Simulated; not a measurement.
One change: `C[Si](F)(F)[SiH3]` becomes `C[Si](C)(F)F`.

PBE0-D4/def2-TZVP geometries, multiplicity 1.

```
                                          property  `C[Si](F)(F)[SiH3]`
size of the dipole moment (ωB97M-V/def2-TZVPP) / D                 1.98
                 HOMO energy (PBE/def2-TZVPP) / eV                -7.04
  size of the dipole moment (B3LYP/def2-TZVPP) / D                 2.00
               HOMO energy (B3LYP/def2-TZVPP) / eV                -8.09
               HOMO–LUMO gap (PBE/def2-TZVPP) / eV                 6.16
                LUMO energy (PBE0/def2-TZVPP) / eV                -0.04
```

Q: What does the change do to each property? (Best estimate.)

A: Computed: 
```json
{"property": "size of the dipole moment (ωB97M-V/def2-TZVPP) / D", "`C[Si](C)(F)F`": "2.29", "shift": "0.31"}
{"property": "HOMO energy (PBE/def2-TZVPP) / eV", "`C[Si](C)(F)F`": "-7.54", "shift": "-0.50"}
{"property": "size of the dipole moment (B3LYP/def2-TZVPP) / D", "`C[Si](C)(F)F`": "2.32", "shift": "0.32"}
{"property": "HOMO energy (B3LYP/def2-TZVPP) / eV", "`C[Si](C)(F)F`": "-8.76", "shift": "-0.67"}
{"property": "HOMO–LUMO gap (PBE/def2-TZVPP) / eV", "`C[Si](C)(F)F`": "7.71", "shift": "1.55"}
{"property": "LUMO energy (PBE0/def2-TZVPP) / eV", "`C[Si](C)(F)F`": "0.95", "shift": "0.99"}
```

With PBE0 the HOMO falls by 0.69 eV and the LUMO rises by 0.99 eV, so the gap widens by about 1.68 eV. PBE moves the HOMO by -0.50 eV and ωB97M-V by -0.88 eV. Dipoles are sizes alone; their direction can turn.

B3LYP here is the variant with VWN-RPA as its local correlation; programs differ in this.

Positive LUMOs are unbound, so they and the gaps depend on the basis.

Wall times of runs on species here (11 atoms): PBE0-D4/def2-TZVPP single point (2 runs), 2.6 to 2.8 s each; B97M-V/def2-TZVPP single point (2 runs), 8 to 9 s each; wB97M-V/def2-TZVPP single point (2 runs), 10 to 12 s each; PBE0-D4/def2-TZVP relaxation (2 runs), 18 s each; PBE0-D4/def2-TZVP vibrational analysis (2 runs), 2 to 2.3 min each. They ran on 4 threads of Arm Neoverse V1 or Arm Neoverse V2. The hosts were shared, so the times are rough. The program was a development build.
